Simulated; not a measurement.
Reactions of CH$_{4}$ClFGeO$_{2}$, SMILES `C[O][Ge]([OH])([F])[Cl]`.

Isolated molecules relaxed with PBE0-D4/def2-TZVP; ΔE leaves out vibrations. CCSD(T)/CBS adds triple-zeta CCSD(T) − MP2 to the extrapolated MP2 energy (def2 sets, frozen cores). Functionals use def2-TZVPP. Elements past krypton have def2 core potentials. For Ge, Hf outer-core shells are correlated without core-valence functions, which leaves a few kJ/mol of doubt a bond. Scalar relativity is left out up to krypton. One conformer a species, not always the lowest.

```tsv
reaction	HF/CBS(def2) (kcal/mol)	PBE0-D4 (kcal/mol)
`C[O][Ge]([OH])([F])[Cl]` + `C1NCS1` → `CN1CSC1` + `[OH][Ge]([OH])([F])[Cl]`	-7.6	-10.4
`C[O][Ge]([OH])([F])[Cl]` + `COB(Cl)Cl` → `[OH][Ge]([F])([Cl])[Cl]` + `COB(Cl)OC`	-20.2	-18.2
`C[O][Ge]([OH])([F])[Cl]` + `[CH3][Hf]([Cl])([Cl])[Cl]` → `[CH3][Ge]([OH])([F])[Cl]` + `C[O][Hf]([Cl])([Cl])[Cl]`	-39.2	-39.7
`C[O][Ge]([OH])([F])[Cl]` + `N[SiH2]F` → `CN[SiH2]F` + `[OH][Ge]([OH])([F])[Cl]`	-2.3	-4.0
```

Question: Give the CCSD(T)/CBS values in the same order. (Best estimate.)

Answer: the program gave: -10.3, -17.2, -39.3, -3.5 kcal/mol.

Largest T1 diagnostic: 0.014, for `C[O][Hf]([Cl])([Cl])[Cl]`.

Wall-clock times of runs on species here: PBE0-D4/def2-TZVP vibrational analysis (8 runs), 42 s to 3.7 min each. They ran on 2 to 4 threads of various AMD EPYC, Arm Neoverse and Intel Xeon processors (where recorded), plus one NVIDIA H100 GPU for one of the runs. Some shared hosts and GPUs; development build.
